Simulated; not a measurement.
Results of a calculation; reference values are marked as such.
Question: Excited configurations of Rf III: one electron is placed in a higher orbital outside [Rn] 5f14 7s1. The ground configuration is [Rn] 5f14 7s2. Code: a radial shooting solver on a logarithmic mesh with Libxc functionals. Model: Dirac Kohn-Sham, BLYP, spin-unpolarised, spherical densities, finite nucleus; open shells are shared between the two j in proportion to 2j + 1; Fermi nuclear charge, rms radius 5.95 fm (estimated from 0.836 A^(1/3) + 0.57 fm). Excitation = E - E(ground); binding = E(ion) - E, where the ion is the core of charge +3; n* = 3/sqrt(2 binding) in atomic units, and the quantum defect is n - n*. Eigenvalue and <r> are those of j = l + 1/2.

outer orbital  excitation (eV)  binding (eV)     n*  quantum defect  eigenvalue (eV)  <r> (bohr)
6d                       2.274        21.865  2.366           3.634          -16.591       2.355
6f                      15.885         8.254  3.852           2.148           -6.273       5.332
7p                       7.372        16.768  2.702           4.298          -12.908       3.840
7d                      14.348         9.791  3.536           3.464           -7.856       5.546

Estimate the row for 7f.

Answer: excitation (eV) 18.621; binding (eV) 5.518; n* 4.711; quantum defect 2.289; eigenvalue (eV) -4.495; <r> (bohr) 9.421. The Delta-SCF ionisation energy is 24.139 eV (NIST Atomic Spectra Database: 23.84 eV, theoretical). Self-interaction in the functional shifts the binding energies and quantum defects, so they are the method's values and not measured ones. Spin polarisation and multiplet splitting are left out, so open shells lie too high by an amount that depends on their filling.

Beside tabulated values, note that spin-unpolarised runs miss the spin-polarisation part of the exchange energy of open shells.

Time and hardware: 7 timed runs behind this took 0.19 to 0.3 s of wall time each (median 0.2 s), on one thread (processor not recorded).
